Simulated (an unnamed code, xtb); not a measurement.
# Relative energy of two structures of C4H8GaN

Structure X: `C#[C][Ga]([CH3])[CH2]N`, a singlet. Structure Y: a singlet given by its coordinates. Both are isolated molecules in the gas phase, relaxed with r2SCAN-D4/def2-SVP; the shapes shown needn't be the lowest conformers.

X (Å):

```xyz
14

C     0.6110   -0.9280    3.0776
C     0.2178   -0.7591    1.9284
C     0.7983    0.0034   -1.2502
C    -2.4475   -0.8432    0.0429
Ga   -0.4856   -0.5139    0.1408
N    -3.1264   -1.2094    1.2890
H     0.9695   -1.0730    4.0822
H     1.2861    0.9519   -0.9698
H     0.3399    0.1236   -2.2426
H     1.5957   -0.7552   -1.3192
H    -2.9348    0.0533   -0.3841
H    -2.6347   -1.6274   -0.7144
H    -2.9680   -0.4846    1.9905
H    -2.6866   -2.0408    1.6864
```

Y (Å):

```yaml
atoms:
  - { symbol: C, position_ang: [-1.1036, -1.1075, -2.2037] }
  - { symbol: C, position_ang: [-0.4388, -0.7530, -1.2431] }
  - { symbol: C, position_ang: [0.2893, -0.3565, -0.0808] }
  - { symbol: C, position_ang: [-2.0484, -1.6880, 1.9650] }
  - { symbol: Ga, position_ang: [-0.2277, -0.9921, 1.7589] }
  - { symbol: N, position_ang: [-0.3114, 0.8304, 0.6556] }
  - { symbol: H, position_ang: [-1.6769, -1.4311, -3.0518] }
  - { symbol: H, position_ang: [1.3606, -0.1947, -0.2615] }
  - { symbol: H, position_ang: [-1.1779, 1.1469, 0.2191] }
  - { symbol: H, position_ang: [0.3283, 1.6206, 0.7325] }
  - { symbol: H, position_ang: [0.8930, -0.8315, 2.8333] }
  - { symbol: H, position_ang: [-2.6101, -1.5959, 1.0224] }
  - { symbol: H, position_ang: [-2.0229, -2.7548, 2.2393] }
  - { symbol: H, position_ang: [-2.5955, -1.1562, 2.7594] }
```

Close contacts (Å): C1–C2 1.22, C2–C3 1.43, C3–Ga5 2.01, C3–N6 1.52, C4–Ga5 1.96, Ga5–N6 2.13, C1–H7 1.07, C3–H8 1.10, C4–H12 1.10, C4–H13 1.10, C4–H14 1.10, Ga5–H11 1.56, N6–H9 1.02, N6–H10 1.02.

Which of the two would you expect CCSD(T)/def2-SVP + ΔMP2/def2-TZVPP electronic energies to favour?

Structure X; the calculation gives E(Y) − E(X) = +7.8 kcal/mol.

How the difference moves with the method:

| level | geometry | E(Y) − E(X) (kcal/mol) | departure from the last row (kcal/mol) | job, with rough time for the two |
| --- | --- | --- | --- | --- |
| GFN2-xTB | GFN2-xTB | −7.5 | −15.4 | optimisation |
| HF/STO-3G | GFN2-xTB | −8.4 | −16.2 | single point, 2.7 s |
| r2SCAN-D4/def2-SVP//GFN2-xTB | GFN2-xTB | +1.6 | −6.2 | single point, 12 s |
| r2SCAN-D4/def2-SVP | r2SCAN-D4/def2-SVP | +2.5 | −5.3 | optimisation, 3.9 min |
| HF/def2-SVP | r2SCAN-D4/def2-SVP | +8.8 | +1.0 | part of the CCSD(T) run |
| MP2/def2-SVP | r2SCAN-D4/def2-SVP | +4.4 | −3.4 | part of the CCSD(T) run |
| CCSD(T)/def2-SVP | r2SCAN-D4/def2-SVP | +4.7 | −3.1 | single point |
| CCSD(T)/def2-SVP + ΔMP2/def2-TZVPP | r2SCAN-D4/def2-SVP | +7.8 |  | single point, 3.4 min |

GFN2-xTB, HF/STO-3G put the two in the other order. The largest departure from CCSD(T)/def2-SVP + ΔMP2/def2-TZVPP is that of HF/STO-3G, 16.2 kcal/mol. The last row adds to CCSD(T) the change of the MP2 difference between the two basis sets, here +3.1 kcal/mol, a large step that makes the value less sure.

With thermal terms from frequencies at re-optimised GFN2-xTB minima (ideal gas, soft modes damped towards free rotors, one conformer each, 298.15 K, 1 atm): the zero-point term adds −1.6 kcal/mol; ΔH is +5.6 and ΔG +7.5 kcal/mol.

The correlated steps freeze 14 core orbitals; the filled d shell of Ga is correlated, in a basis made for valence electrons. Programs: unnamed code, xtb 6.7.1; the last row on 2 threads of AMD EPYC 7R43 64-Core Processor (Zen 3) on a shared host.
